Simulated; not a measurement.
Values are calculated unless marked as measured or tabulated.
The platinum ion Pt3+, 75 electrons, occupied as [Xe] 4f14 5d7 (the NIST ground configuration). Level of theory: Dirac Kohn-Sham, PBE, spin-unpolarised, spherical densities, finite nucleus; open shells fill j = l - 1/2 first; Fermi nuclear charge, rms radius 5.427 fm (a radial shooting solver on a logarithmic mesh with Libxc functionals).

Unscreened Slater integrals over Kohn-Sham orbitals (cm^-1). Large and small components are both included.

| integral | value |
|---|---|
| F0(5d5/2,5d5/2) | 131370 |
| F2(5d5/2,5d5/2) | 68638 |
| F4(5d5/2,5d5/2) | 45584 |
| F0(5d5/2,5d3/2) | 133330 |
| F2(5d5/2,5d3/2) | 69612 |
| G2(5d5/2,5d3/2) | 69526 |
| G4(5d5/2,5d3/2) | 46192 |
| F0(5d5/2,5p3/2) | 148490 |
| F2(5d5/2,5p3/2) | 74245 |
| G1(5d5/2,5p3/2) | 90034 |
| G3(5d5/2,5p3/2) | 55789 |
| F0(5d5/2,5p1/2) | 152450 |
| G3(5d5/2,5p1/2) | 51140 |
| F0(5d3/2,5d3/2) | 135390 |
| F2(5d3/2,5d3/2) | 70744 |
| F0(5d3/2,5p3/2) | 151490 |
| F2(5d3/2,5p3/2) | 76724 |
| G1(5d3/2,5p3/2) | 94482 |
| G3(5d3/2,5p3/2) | 58550 |
| F0(5d3/2,5p1/2) | 155760 |
| G1(5d3/2,5p1/2) | 87668 |
| F0(5p3/2,5p3/2) | 175980 |
| F2(5p3/2,5p3/2) | 94943 |
| F0(5p3/2,5p1/2) | 183320 |
| G2(5p3/2,5p1/2) | 96413 |
| F0(5p1/2,5p1/2) | 192050 |

Timing: the run behind this took 0.21 s of wall time on one thread (processor not recorded).
